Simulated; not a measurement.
Species: Ge I. Configuration: [Ar] 3d9 4s1.5 4p3.5 (fractional occupations, a model configuration). Method: scalar-relativistic Kohn-Sham, SCAN, spin-polarised, spherical densities, finite nucleus; open shells are filled with parallel spins first; meta-GGA in the generalised Kohn-Sham scheme; Fermi nuclear charge, rms radius 4.0742 fm; computed with a radial shooting solver on a logarithmic mesh with Libxc functionals.

Local quantities along the radius. ELF = 1/(1 + alpha^2) is the electron localisation function; alpha = (tau - tau_W)/tau_unif compares the Pauli kinetic energy density with that of the uniform gas (summed over spins). tau is taken from the large components.

r (bohr)	ELF	alpha
0.002073	1.000	0.01848
0.002721	1.000	0.01897
0.003601	1.000	0.02002
0.004726	1.000	0.02176
0.006253	0.999	0.02463
0.008208	0.999	0.02911
0.01086	0.999	0.03673
0.01437	0.997	0.05017
0.01886	0.994	0.07478
0.02496	0.984	0.1277
0.03276	0.943	0.2466
0.04334	0.770	0.5468
0.05689	0.431	1.148
0.07527	0.292	1.558
0.09959	0.471	1.059
0.1307	0.735	0.5998
0.173	0.795	0.5085
0.227	0.559	0.8882
0.3004	0.227	1.848
0.3943	0.427	1.158
0.5217	0.744	0.5867
0.6903	0.754	0.5712
0.906	0.514	0.9728
1.199	0.202	1.985
1.574	0.322	1.453
2.082	0.731	0.6061
2.733	0.771	0.5448
3.616	0.575	0.8595
4.784	0.192	2.054
6.28	0.021	6.773
8.309	0.001	32.18

On this mesh the ELF has minima near r = 0.075, 0.30, 1.4 bohr, which separate the shells, and maxima near 0.17 (0.79), 0.60 (0.78), 2.4 (0.78).

Run time: the calculation behind this took 0.31 s (wall time) on one thread (processor not recorded).
